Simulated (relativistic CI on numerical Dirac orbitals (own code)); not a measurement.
Rg³¹⁺: q coefficients and field-shift factors

Computed by Dirac-Coulomb-Breit CI, KLI orbitals optimised for each configuration, derivatives by finite differences, unscaled Slater integrals, QED left out (own radial code, finite nucleus).

CI space (outside the closed core [Xe] 4f14): 5d¹⁰5f6s, 5d¹⁰5f², 5d¹⁰6s², 5d¹⁰5f6p, 5d¹⁰6s6p, 5d⁹5f²6s, 5d¹⁰5f6d, 5d¹⁰6p². Levels of other configurations are missing.

With x = (α/α₀)² − 1 an excitation energy changes as ω = ω₀ + qx; K = 2q/ω₀ is the relative enhancement. Terms are leading LS components, so labels can repeat. The field-shift factor is F = δν/δ⟨r²⟩ for the transition from the lowest level.

Lowest level 5d¹⁰5f² ³H4.

```tsv
Level	ω₀ (cm⁻¹)	q (cm⁻¹)	K	F (GHz/fm²)
5d¹⁰5f² ³F2	17686	287.5	0.0325	6.36
5d¹⁰5f² ³H5	63411	55780	1.76	37.1
5d¹⁰5f² ³P0	65349	-4217	-0.129	58.7
5d¹⁰5f² ¹G4	72734	53960	1.48	41
5d¹⁰5f² ³F3	73642	55140	1.5	40.3
5d¹⁰5f² ¹I6	95455	61850	1.3	46.3
5d¹⁰5f² ³P2	98534	53340	1.08	45.3
5d¹⁰5f² ³P1	110872	53880	0.972	49.8
5d¹⁰5f² ³F4	140648	110900	1.58	78.1
5d¹⁰5f² ³H6	141965	103400	1.46	74
5d¹⁰5f6s ³F°2	146609	-1.555e+06	-21.2	10600
5d¹⁰5f6s ³F°3	152656	-1.55e+06	-20.3	10600
5d¹⁰5f² ³P2	168537	108300	1.28	84.9
```

At this charge transitions that keep the count of f electrons are usually good to a few per cent. Terms inside the open d or f shell come out 10 to 20 % too wide with unscaled integrals. Levels that differ in their count of f electrons can be misplaced by several ten thousand cm⁻¹, since the correlation energy of f electrons is missing or only estimated; rates across such gaps can be off by orders of magnitude.
